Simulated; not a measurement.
The numbers below are computed, except where a source is named.
Pa45+, configuration [Kr] 4d10. Code: a radial shooting solver on a logarithmic mesh with Libxc functionals. Model: scalar-relativistic Kohn-Sham, LDA (Slater exchange, Perdew-Wang correlation), spin-polarised, spherical densities, finite nucleus; Fermi nuclear charge, rms radius 5.6995 fm.

Local quantities along the radius. ELF = 1/(1 + alpha^2) is the electron localisation function; alpha = (tau - tau_W)/tau_unif compares the Pauli kinetic energy density with that of the uniform gas (summed over spins). tau is taken from the large components.

r (bohr)    ELF    alpha
0.001133  0.999  0.02249
0.001277  0.999  0.02385
0.00144   0.999  0.02546
0.001624  0.999  0.02738
0.001831  0.999  0.02967
0.002064  0.999  0.03244
0.002327  0.999  0.03581
0.002624  0.998  0.03994
0.002958  0.998  0.04509
0.003336  0.997  0.05155
0.003731  0.997  0.05918
0.004207  0.995  0.06964
0.004743  0.993  0.08335
0.005348  0.990   0.1016
0.006029  0.984   0.1263
0.006798  0.975   0.1603
0.007665  0.959   0.2077
0.008642  0.930   0.2747
0.009744  0.880   0.3693
0.01099   0.799   0.5017
0.01239   0.684   0.6804
0.01397   0.550   0.9039
0.01575   0.433    1.145
0.01775   0.358    1.338
0.02002   0.336    1.407
0.02257   0.365    1.319
0.02545   0.442    1.124
0.02869   0.547   0.9098
0.03235   0.647   0.7380
0.03648   0.715   0.6307
0.04113   0.741   0.5906
0.04637   0.722   0.6207
0.05228   0.651   0.7326
0.05895   0.534   0.9349
0.06646   0.416    1.184
0.07494   0.360    1.333
0.08449   0.393    1.242
0.09526   0.503   0.9931
0.1074    0.633   0.7607
0.1211    0.719   0.6253
0.1365    0.735   0.6010
0.154     0.656   0.7234
0.1722    0.469    1.065
0.1942    0.263    1.674
0.2189    0.228    1.842
0.2468    0.391    1.249
0.2783    0.645   0.7412
0.3138    0.781   0.5292
0.3538    0.812   0.4818
0.3989    0.777   0.5357
0.4497    0.670   0.7026
0.5071    0.465    1.073
0.5717    0.215    1.911
0.6446    0.059    4.001
0.7268    0.010    9.979
0.8195    0.001    30.16
0.9239    0.000    112.7
1.042     0.000    532.9

On this mesh the ELF has minima near r = 0.020, 0.075, 0.22 bohr, which separate the shells, and maxima near 0.041 (0.74), 0.14 (0.73), 0.35 (0.81).

Time and hardware: the calculation behind this needed 0.27 s of wall time on one thread of Arm Neoverse N1. The host was shared with other jobs.
